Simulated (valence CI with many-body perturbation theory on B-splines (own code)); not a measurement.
**At⁴⁶⁺: calculated level list**

Calculated by relativistic CI+MBPT: three valence electrons over a frozen Dirac-Fock core [Kr], radial functions for each j: 7 s, 7 p, 8 d, 6 f, 4 g, 1 h, with the one-electron correlation potential Σ1 (screened to all orders), the two-electron term Σ2, the three-electron term Σ3, Breit, model QED; selected single and double excitations, second order for the rest, scaled by the run's own slope (own B-spline code, finite nucleus).

No measured spectrum was set against this ion. As an estimate, large intervals hold to a few tenths of a per cent, small ones and those within an open d or f shell to about a per cent. The list stops below the first excitations out of the core.

Levels 1 to 19 of 19, with energies above the lowest level, (4d3/2^3) J=3/2. "Leading %" is the weight of the configuration and term that name the level; weights of strongly mixed levels are sums over their largest components and can fall short. In the jj column 3d3/2^4 stands for four electrons in 3d with j = 3/2.

```csv
No.,Configuration,Term,J,E (eV),Leading %,Second component,Leading jj
1,4d3,4F,3/2,0.00,43,40 % 4d3 2D,4d3/2^3 (99 %)
2,4d3,4F,5/2,34.73,81,17 % 4d3 2D,4d3/2^2 4d5/2 (99 %)
3,4d3,4P,3/2,37.43,38,33 % 4d3 4F,4d3/2^2 4d5/2 (99 %)
4,4d3,2G,7/2,39.77,50,30 % 4d3 4F,4d3/2^2 4d5/2 (98 %)
5,4d3,2H,9/2,39.82,48,41 % 4d3 2G,4d3/2^2 4d5/2 (100 %)
6,4d3,4P,1/2,40.04,57,43 % 4d3 2P,4d3/2^2 4d5/2 (100 %)
7,4d3,2D,5/2,50.90,46,30 % 4d3 4P,4d3/2^2 4d5/2 (97 %)
8,4d3,4F,7/2,73.72,68,29 % 4d3 2G,4d3/2 4d5/2^2 (99 %)
9,4d3,4F,9/2,76.16,50,40 % 4d3 2H,4d3/2 4d5/2^2 (99 %)
10,4d3,4P,3/2,78.13,40,37 % 4d3 2D,4d3/2 4d5/2^2 (100 %)
11,4d3,2P,1/2,79.57,57,43 % 4d3 4P,4d3/2 4d5/2^2 (100 %)
12,4d3,4P,5/2,79.95,43,34 % 4d3 2D,4d3/2 4d5/2^2 (97 %)
13,4d3,2H,11/2,80.72,100,,4d3/2 4d5/2^2 (100 %)
14,4d3,2D,5/2,84.41,44,42 % 4d3 2F,4d3/2 4d5/2^2 (98 %)
15,4d3,2F,7/2,84.64,77,21 % 4d3 2G,4d3/2 4d5/2^2 (99 %)
16,4d3,2D,3/2,93.98,81,14 % 4d3 2P,4d3/2 4d5/2^2 (97 %)
17,4d3,2G,9/2,115.04,49,39 % 4d3 4F,4d5/2^3 (99 %)
18,4d3,2P,3/2,121.12,43,40 % 4d3 2D,4d5/2^3 (98 %)
19,4d3,2D,5/2,125.99,59,22 % 4d3 2F,4d5/2^3 (98 %)
```

The ionisation energy to 4d2 3F_2 of the next ion comes out as 2440.5 eV (NIST: 2439 ± 4 eV (theoretical)). All 19 levels together are meant to be complete up to 159.76 eV.

Cost: the calculation behind this needed 33 s of wall time on one thread of Intel Xeon at 2.3 GHz. The host was shared with other jobs, which can slow a run.
